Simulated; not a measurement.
Values are calculated unless marked as measured or tabulated.
Species: Md3+. Configuration: [Rn] 5f12.

Code: a radial shooting solver on a logarithmic mesh with Libxc functionals. Model: Dirac Kohn-Sham, PBE, spin-unpolarised, spherical densities, finite nucleus; open shells fill j = l - 1/2 first; Fermi nuclear charge, rms radius 5.89 fm (estimated from 0.836 A^(1/3) + 0.57 fm).

Energy parts (hartree):
| part | energy |
|---|---|
| total | -35809.4798 |
| kinetic | 46422.0150 |
| electron-nucleus | -94733.4129 |
| Hartree | 13072.9505 |
| exchange-correlation | -571.0324 |

Orbitals (lengths in bohr, moments of r in powers of bohr; <r^-3> diverges for s and p1/2):
[
 {"orbital": "1s1/2", "occ.": "2", "eigenvalue (hartree)": "-5357.853", "<r^-3>": "-", "<r^2>": "0.0001990", "small-component weight": "1.59e-01"},
 {"orbital": "2s1/2", "occ.": "2", "eigenvalue (hartree)": "-1038.931", "<r^-3>": "-", "<r^2>": "0.002882", "small-component weight": "3.82e-02"},
 {"orbital": "2p1/2", "occ.": "2", "eigenvalue (hartree)": "-1006.843", "<r^-3>": "-", "<r^2>": "0.001934", "small-component weight": "3.85e-02"},
 {"orbital": "2p3/2", "occ.": "4", "eigenvalue (hartree)": "-780.5324", "<r^-3>": "49880", "<r^2>": "0.003088", "small-component weight": "3.11e-02"},
 {"orbital": "3s1/2", "occ.": "2", "eigenvalue (hartree)": "-270.5722", "<r^-3>": "-", "<r^2>": "0.01874", "small-component weight": "1.33e-02"},
 {"orbital": "3p1/2", "occ.": "2", "eigenvalue (hartree)": "-255.4950", "<r^-3>": "-", "<r^2>": "0.01663", "small-component weight": "1.33e-02"},
 {"orbital": "3p3/2", "occ.": "4", "eigenvalue (hartree)": "-202.0918", "<r^-3>": "12900", "<r^2>": "0.02264", "small-component weight": "1.11e-02"},
 {"orbital": "3d3/2", "occ.": "4", "eigenvalue (hartree)": "-178.3609", "<r^-3>": "2318", "<r^2>": "0.01678", "small-component weight": "1.10e-02"},
 {"orbital": "3d5/2", "occ.": "6", "eigenvalue (hartree)": "-168.1811", "<r^-3>": "1678", "<r^2>": "0.01835", "small-component weight": "1.05e-02"},
 {"orbital": "4s1/2", "occ.": "2", "eigenvalue (hartree)": "-73.27118", "<r^-3>": "-", "<r^2>": "0.08529", "small-component weight": "5.00e-03"},
 {"orbital": "4p1/2", "occ.": "2", "eigenvalue (hartree)": "-66.19851", "<r^-3>": "-", "<r^2>": "0.08393", "small-component weight": "4.91e-03"},
 {"orbital": "4p3/2", "occ.": "4", "eigenvalue (hartree)": "-51.63665", "<r^-3>": "3585", "<r^2>": "0.1094", "small-component weight": "4.07e-03"},
 {"orbital": "4d3/2", "occ.": "4", "eigenvalue (hartree)": "-40.47885", "<r^-3>": "616.8", "<r^2>": "0.1062", "small-component weight": "3.85e-03"},
 {"orbital": "4d5/2", "occ.": "6", "eigenvalue (hartree)": "-37.90855", "<r^-3>": "433.0", "<r^2>": "0.1139", "small-component weight": "3.66e-03"},
 {"orbital": "4f5/2", "occ.": "6", "eigenvalue (hartree)": "-23.20572", "<r^-3>": "112.9", "<r^2>": "0.1025", "small-component weight": "3.31e-03"},
 {"orbital": "4f7/2", "occ.": "8", "eigenvalue (hartree)": "-22.48744", "<r^-3>": "104.2", "<r^2>": "0.1060", "small-component weight": "3.24e-03"},
 {"orbital": "5s1/2", "occ.": "2", "eigenvalue (hartree)": "-17.72174", "<r^-3>": "-", "<r^2>": "0.3468", "small-component weight": "1.75e-03"},
 {"orbital": "5p1/2", "occ.": "2", "eigenvalue (hartree)": "-14.77327", "<r^-3>": "-", "<r^2>": "0.3683", "small-component weight": "1.65e-03"},
 {"orbital": "5p3/2", "occ.": "4", "eigenvalue (hartree)": "-10.96923", "<r^-3>": "930.1", "<r^2>": "0.4807", "small-component weight": "1.33e-03"},
 {"orbital": "5d3/2", "occ.": "4", "eigenvalue (hartree)": "-6.65180", "<r^-3>": "137.8", "<r^2>": "0.5776", "small-component weight": "1.10e-03"},
 {"orbital": "5d5/2", "occ.": "6", "eigenvalue (hartree)": "-6.09010", "<r^-3>": "94.76", "<r^2>": "0.6234", "small-component weight": "1.03e-03"},
 {"orbital": "5f5/2", "occ.": "6", "eigenvalue (hartree)": "-1.34567", "<r^-3>": "13.79", "<r^2>": "1.259", "small-component weight": "5.78e-04"},
 {"orbital": "5f7/2", "occ.": "6", "eigenvalue (hartree)": "-1.26237", "<r^-3>": "12.31", "<r^2>": "1.343", "small-component weight": "5.49e-04"},
 {"orbital": "6s1/2", "occ.": "2", "eigenvalue (hartree)": "-3.34445", "<r^-3>": "-", "<r^2>": "1.660", "small-component weight": "4.30e-04"},
 {"orbital": "6p1/2", "occ.": "2", "eigenvalue (hartree)": "-2.44877", "<r^-3>": "-", "<r^2>": "2.036", "small-component weight": "3.49e-04"},
 {"orbital": "6p3/2", "occ.": "4", "eigenvalue (hartree)": "-1.83759", "<r^-3>": "139.2", "<r^2>": "2.873", "small-component weight": "2.45e-04"}
]

The highest occupied level is 5f7/2 at -34.351 eV. The electron density at the nucleus is 1.328e+07 e/bohr^3. Summed over all electrons, <r^2> = 47.61 bohr^2, which gives a Langevin (diamagnetic) susceptibility term of -37.7 x 10^-6 cm^3/mol.

The calculation behind this took 0.18 s of wall time on one thread (processor not recorded).
